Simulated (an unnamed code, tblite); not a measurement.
Forces on CoCl tetracyanoporphyrin (C₂₄H₈ClCoN₈) at its PBE-D4/def2-SVP geometry. The state is a singlet with charge 0.

The xTB rows come from tblite. Single mean-field runs in def2-TZVP are fitted with def2-universal-jkfit. The restricted singlet is unstable towards broken spin symmetry at other levels; at LDA (SPW92)/def2-TZVP, PBE0-D4/def2-TZVP this wasn't settled.

GFN2-xTB (tblite), largest force 3.31 eV/Å:

```xyz
42
positions Å, forces eV/Å
N    -2.820    4.024   -3.509    1.527   -2.166    1.985
C    -2.279    3.254   -2.808   -1.137    1.614   -1.480
C    -1.622    2.317   -1.946   -0.123    0.172   -0.172
C    -2.327    1.174   -1.551    0.121   -0.113    0.176
C    -3.681    0.902   -1.969   -0.134   -0.233    0.093
C    -4.023   -0.293   -1.403    0.005    0.249   -0.138
C    -2.872   -0.728   -0.651    0.193    0.132    0.056
N    -1.836    0.185   -0.721   -0.859   -0.014   -0.547
C    -2.837   -1.933    0.061   -0.217   -0.165   -0.017
C    -3.999   -2.769    0.034   -2.006   -1.437   -0.046
N    -4.954   -3.452    0.015    2.691    1.928    0.063
C    -1.721   -2.371    0.784    0.159    0.177    0.016
C    -1.693   -3.622    1.503    0.234   -0.076    0.146
C    -0.449   -3.714    2.060   -0.271   -0.036   -0.080
C     0.258   -2.518    1.672   -0.097    0.197   -0.097
N    -0.531   -1.680    0.907   -0.197   -0.958    0.279
C     1.582   -2.259    2.046    0.132   -0.190    0.144
C     2.262   -3.231    2.848    1.172   -1.674    1.385
N     2.818   -4.026    3.509   -1.572    2.246   -1.860
C     2.280   -1.106    1.668   -0.151    0.159   -0.098
C     3.647   -0.854    2.053    0.128    0.242   -0.081
C     3.987    0.345    1.492   -0.008   -0.244    0.149
C     2.821    0.801    0.776   -0.224   -0.089    0.019
N     1.762   -0.078    0.902    0.971   -0.146    0.276
C     2.792    1.999    0.051    0.227    0.149   -0.014
C     3.975    2.805    0.025    2.036    1.393   -0.044
N     4.943    3.469    0.007   -2.732   -1.870    0.056
C     1.671    2.445   -0.659   -0.191   -0.133    0.059
C     1.657    3.674   -1.414   -0.237    0.083   -0.136
C     0.414    3.763   -1.976    0.268    0.047    0.092
C    -0.305    2.587   -1.554    0.064   -0.151    0.172
N     0.457    1.787   -0.725    0.305    0.798   -0.551
H    -4.276    1.558   -2.615    0.437   -0.460    0.451
H    -4.965   -0.849   -1.476    0.676    0.380    0.055
H    -2.530   -4.326    1.560    0.589    0.505   -0.055
H    -0.027   -4.512    2.682   -0.284    0.570   -0.447
H     4.252   -1.523    2.674   -0.439    0.462   -0.447
H     4.936    0.890    1.546   -0.677   -0.379   -0.053
H     2.502    4.367   -1.490   -0.590   -0.506    0.057
H     0.002    4.547   -2.622    0.283   -0.567    0.451
Co    0.005   -0.007   -0.011    0.103   -0.149   -0.253
Cl    0.724   -1.043   -1.776   -0.176    0.255    0.432
```

LDA (SPW92)/def2-TZVP (unnamed code), largest force 1.64 eV/Å:

```
N 0.757 -1.074 0.977
C -0.395 0.561 -0.494
C 0.098 -0.145 0.065
C -0.013 0.056 0.015
C 0.392 -0.508 0.470
C 0.664 0.437 0.020
C -0.032 -0.015 0.045
N -0.213 -0.060 -0.253
C 0.165 0.078 -0.046
C -0.693 -0.485 -0.003
N 1.333 0.951 0.028
C -0.053 0.011 0.020
C 0.638 0.476 -0.014
C -0.350 0.551 -0.456
C 0.019 0.008 0.055
N -0.020 -0.334 -0.012
C -0.069 0.096 -0.145
C 0.397 -0.567 0.488
N -0.776 1.109 -0.925
C -0.012 -0.015 0.054
C -0.398 0.517 -0.456
C -0.666 -0.433 -0.009
C 0.005 0.053 0.022
N 0.323 -0.098 -0.014
C -0.132 -0.127 -0.042
C 0.693 0.485 -0.003
N -1.349 -0.928 0.023
C 0.025 0.027 0.046
C -0.640 -0.470 0.023
C 0.346 -0.541 0.470
C -0.048 0.034 0.011
N 0.126 0.176 -0.257
H 0.117 -0.080 0.098
H 0.157 0.063 0.031
H 0.110 0.129 -0.026
H -0.037 0.140 -0.093
H -0.119 0.082 -0.093
H -0.159 -0.060 -0.026
H -0.113 -0.127 0.032
H 0.035 -0.137 0.098
Co 0.117 -0.169 -0.288
Cl -0.229 0.332 0.564
```

PBE0-D4/def2-TZVP (unnamed code), largest force 2.56 eV/Å:

```
N 1.183 -1.678 1.526
C -0.988 1.405 -1.264
C 0.249 -0.362 0.281
C 0.075 -0.006 0.110
C 0.013 -0.410 0.242
C 0.242 0.386 -0.138
C 0.092 0.048 0.080
N -0.741 0.022 -0.399
C 0.436 0.284 -0.028
C -1.740 -1.234 -0.024
N 2.082 1.486 0.042
C 0.037 0.122 0.013
C 0.453 0.087 0.123
C -0.379 0.150 -0.248
C -0.021 0.129 -0.010
N -0.189 -0.766 0.291
C -0.235 0.334 -0.325
C 1.007 -1.438 1.213
N -1.212 1.732 -1.444
C -0.112 0.064 -0.011
C -0.011 0.407 -0.249
C -0.236 -0.393 0.128
C -0.130 0.007 0.016
N 0.788 -0.089 0.289
C -0.418 -0.312 -0.024
C 1.754 1.213 -0.022
N -2.108 -1.450 0.036
C -0.077 -0.067 0.082
C -0.447 -0.092 -0.135
C 0.384 -0.152 0.241
C -0.020 -0.070 0.105
N 0.230 0.700 -0.403
H 0.315 -0.354 0.340
H 0.501 0.297 0.033
H 0.449 0.370 -0.031
H -0.226 0.421 -0.335
H -0.318 0.356 -0.335
H -0.502 -0.295 -0.030
H -0.451 -0.370 0.035
H 0.225 -0.417 0.340
Co 0.197 -0.285 -0.484
Cl -0.150 0.219 0.370
```

Cost: 3 timed runs behind this (inputs of 42 atoms), on 1 to 4 threads of AMD EPYC 7R13, plus one NVIDIA H100 GPU for 2 of the runs. Among them: PBE0-D4/def2-TZVP single point in the unnamed code, 12 s on one NVIDIA H100 GPU, with 4 threads. Each time covers all that its run computed. The hosts and some GPUs were shared, so the times are rough. The unnamed code was a development build.
